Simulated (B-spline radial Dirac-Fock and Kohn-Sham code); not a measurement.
## Internal conversion coefficients of Pa at 1980 keV

Z = 91 (protactinium), transition energy 1980 keV. Model: a Dirac-Hartree-Slater potential of the neutral atom with a Latter tail (no hole, which puts coefficients of high multipoles low close above an edge), finite nucleus with surface currents. Program: a B-spline atomic structure program. Subshells that would emit electrons below 1 keV are left out, and so is internal pair formation.

Input file task.json (cfg lists n, l and occupation; rrms is the nuclear radius in fm):

```json
{"items": [{
  "Z": 91,
  "q": 0,
  "cfg": [[1, 0, 2], [2, 0, 2], [2, 1, 6], [3, 0, 2], [3, 1, 6], [3, 2, 10], [4, 0, 2], [4, 1, 6], [4, 2, 10], [4, 3, 14], [5, 0, 2], [5, 1, 6], [5, 2, 10], [5, 3, 2], [6, 0, 2], [6, 1, 6], [6, 2, 1], [7, 0, 2]],
  "A": 231,
  "rrms": 5.6995,
  "do": "conversion",
  "gamma": [1980.0],
  "edges": {"K": 112601.0, "L1": 21105.0, "L2": 20314.0, "L3": 16733.0, "M1": 5367.0, "M2": 5001.0, "M3": 4174.0, "M4": 3611.0, "M5": 3442.0, "N1": 1387.0, "N2": 1224.0, "N3": 1007.0, "N4": 743.0, "N5": 708.0, "N6": 371.0, "N7": 360.0, "O1": 310.0, "O2": 232.0, "O3": 187.0, "O4": 94.0, "O5": 94.0}
}]}
```

Launch: `python xray2_run.py task.json out`

| subshell | electron energy (keV) | E1 | E2 | M3 | M4 | M5 |
| --- | --- | --- | --- | --- | --- | --- |
| K | 1867.40 | 0.000941 | 0.00240 | 0.0182 | 0.0269 | 0.0383 |
| L1 | 1958.89 | 0.000137 | 0.000376 | 0.00332 | 0.00521 | 0.00794 |
| L2 | 1959.69 | 9.85e-06 | 6.24e-05 | 0.000525 | 0.00101 | 0.00184 |
| L3 | 1963.27 | 4.90e-06 | 9.95e-06 | 4.46e-05 | 0.000151 | 0.000434 |
| M1 | 1974.63 | 3.20e-05 | 8.84e-05 | 0.000801 | 0.00127 | 0.00196 |
| M2 | 1975.00 | 2.61e-06 | 1.67e-05 | 0.000143 | 0.000276 | 0.000506 |
| M3 | 1975.83 | 1.36e-06 | 2.79e-06 | 1.30e-05 | 4.46e-05 | 0.000130 |
| M4 | 1976.39 | 5.25e-09 | 1.79e-08 | 1.76e-07 | 7.34e-07 | 2.45e-06 |
| M5 | 1976.56 | 1.52e-08 | 2.13e-08 | 2.89e-08 | 8.03e-08 | 3.21e-07 |
| total |  | 0.00114 | 0.00300 | 0.0234 | 0.0354 | 0.0520 |

Question: For a pure M3 transition, what fraction of decays emits a photon?

Answer: 1/(1 + α) = 0.977 with the total α = 0.0234; the total includes the outer subshells that are not listed, and pair formation is not counted.

Values without a named source are computed, but for edge energies of neutral atoms, which are taken from tables.
